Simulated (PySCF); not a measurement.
## Molecular orbitals of RaCl

B2PLYP at R = 2.793 Å; PySCF, spin-free X2C with a Gaussian nucleus, basis sets Ra cc-pVTZ-X2C, Cl cc-pVTZ-DK. State: ²Σ⁺ (doublet), unpaired electrons σ ↑. Only the outer orbitals are listed, counted within each symmetry.

| spin | orbital | occ. | ε (eV) | on Ra (%) | main shells (%) |
| --- | --- | --- | --- | --- | --- |
| α | 18σ | 1 | -23.13 | 11 | 88 Cl s, 10 Ra p |
| α | 10π | 1 | -19.73 | 100 | 100 Ra p |
| α | 10π | 1 | -19.73 | 100 | 100 Ra p |
| α | 19σ | 1 | -19.32 | 88 | 88 Ra p, 10 Cl s |
| α | 20σ | 1 | -8.86 | 11 | 88 Cl p |
| α | 11π | 1 | -8.59 | 6 | 94 Cl p |
| α | 11π | 1 | -8.59 | 6 | 94 Cl p |
| α | 21σ | 1 | -4.17 | 99 | 86 Ra s |
| α | 12π | 0 | -0.53 | 100 | 79 Ra p, 21 Ra d |
| α | 12π | 0 | -0.53 | 100 | 79 Ra p, 21 Ra d |
| α | 22σ | 0 | -0.30 | 99 | 58 Ra p, 38 Ra d |
| β | 18σ | 1 | -23.10 | 11 | 88 Cl s, 10 Ra p |
| β | 10π | 1 | -19.62 | 100 | 100 Ra p |
| β | 10π | 1 | -19.62 | 100 | 100 Ra p |
| β | 19σ | 1 | -19.25 | 88 | 88 Ra p, 9 Cl s |
| β | 20σ | 1 | -8.80 | 11 | 88 Cl p |
| β | 11π | 1 | -8.59 | 6 | 94 Cl p |
| β | 11π | 1 | -8.59 | 6 | 94 Cl p |
| β | 21σ | 0 | -1.43 | 100 | 89 Ra s |
| β | 12π | 0 | -0.10 | 100 | 83 Ra p, 17 Ra d |
| β | 12π | 0 | -0.10 | 100 | 83 Ra p, 17 Ra d |

**Question.** Which are the highest filled and the lowest empty level, where do they sit, and how wide is the gap?

**Answer.** Highest filled α 21σ at -4.17 eV (in %: 86 Ra s); lowest empty β 21σ at -1.43 eV (in %: 89 Ra s); the gap at B2PLYP is 2.74 eV.

```
bond order (Mayer)                               : 0.77
⟨S²⟩                                             : 0.750
charge on Ra (Mulliken, basis-dependent)         : 0.58
charge on Ra (Löwdin, basis-dependent)           : 0.22
dipole moment (positive dipole means Ra(−)Cl(+)) : -5.83 D
```

Correlated steps freeze 39 core orbitals. Spin–orbit coupling is left out, which matters for elements this heavy, above all for dissociation energies. B2PLYP dipoles, levels and charges come from its SCF part alone. The state is the lowest determinant that a PBE0 search found; another state may lie lower at other levels.
